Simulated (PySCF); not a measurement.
PySCF was given this input:
```python
from pyscf import gto, scf, dft

mol = gto.Mole()
mol.atom = '''
    S    -0.80955851   -0.03765018    0.59460666
    S     0.80955851    0.03765018   -0.59460666
    H    -1.71863123   -0.08126760   -0.40514565
    H     1.71863123    0.08126760    0.40514566
'''
mol.basis = '6-31g'
mol.charge = 1
mol.spin = 1
mol.verbose = 5
mol.build()

mf = dft.UKS(mol)
mf.xc = 'm062x'
mf.kernel()
```

### Question
What is the computed total energy (M062X/6-31G run with PySCF)?

### Answer
-797.062940 Ha

### Question
Give the HOMO energy at the level M062X/6-31G.

### Answer
-15.77 eV

### Question
Predict the Mulliken (on the basis functions themselves) charges in atom order from M062X/6-31G.

### Answer
S1 0.30, S2 0.30, H3 0.20, H4 0.20

### Question
Estimate the <S^2> that M062X/6-31G returns for this input.

### Answer
0.753

### Question
Predict the number of basis functions from M062X/6-31G.

### Answer
30

### Question
What nuclear repulsion energy does M062X/6-31G give?

### Answer
86.7333 Eh

These values belong to the state on which the SCF converged, which isn't shown to be the lowest.
